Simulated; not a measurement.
The numbers below are computed, except where a source is named.
Charge is removed step by step from the 7p level of neutral flerovium, starting from [Rn] 5f14 6d10 7s2 7p2. Level of theory: scalar-relativistic Kohn-Sham, LDA (Slater exchange, Perdew-Wang correlation), spin-unpolarised, spherical densities, point nucleus (a radial shooting solver on a logarithmic mesh with Libxc functionals).

removed (e)  E - E(0) (eV)  eigenvalue (eV)  E minus straight line (eV)
0                    0.000           -3.437                       0.000
0.1                  0.371           -3.988                      -0.265
0.2                  0.798           -4.553                      -0.475
0.3                  1.281           -5.131                      -0.628
0.4                  1.823           -5.721                      -0.722
0.5                  2.425           -6.322                      -0.756
0.6                  3.087           -6.935                      -0.730
0.7                  3.811           -7.557                      -0.643
0.8                  4.598           -8.189                      -0.492
0.9                  5.448           -8.830                      -0.278
1                    6.363           -9.479                       0.000

Removing the whole electron costs 6.363 eV by Delta-SCF, against 3.437 eV from minus the eigenvalue at the starting occupation. Slater's transition state (half an electron removed) gives 6.322 eV. Integrating minus the eigenvalue over the occupation (Janak's theorem) gives 6.367 eV. In this scalar-relativistic scheme the density is built from large components alone, so the theorem holds only approximately. The mean slope of the eigenvalue, de/dn, is 6.04 eV per electron.

Cost: 11 timed runs behind this took 0.21 to 0.22 s of wall time each (median 0.22 s), on one thread (processor not recorded).
